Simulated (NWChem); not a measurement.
System: AlH₅SO; SMILES of its parts S.[OH][AlH2]

The following NWChem deck was run.

```
start job
memory heap 200 mb stack 900 mb global 1100 mb
geometry units angstroms noautoz
  Al     0.746798    -0.883868    -0.030954
  H      1.140538    -1.144071    -1.555036
  H      1.830581    -0.794669     1.131474
  O     -0.867394    -1.280656     0.473789
  H     -1.449791    -1.831668    -0.052010
  S      0.129457     1.672292    -0.055097
  H     -1.069863     1.180590     0.340270
  H      0.533037     1.894952     1.215346
end
basis spherical
  * library 6-31g*
end
dft
  xc becke88 lyp
  iterations 150
  mulliken
end
task dft energy
```

Structure relaxed at the PBE0/def2-SVP level.

Give the results of this calculation. (BLYP/6-31G* (spherical d).) Quantities: energy (Ha); highest occupied level (eV); orbital gap (eV); dipole (D).


```json
{
  "energy (Ha)": "-718.81",
  "highest occupied level (eV)": "-5.91",
  "orbital gap (eV)": "4.79",
  "dipole (D)": "2.52"
}
```
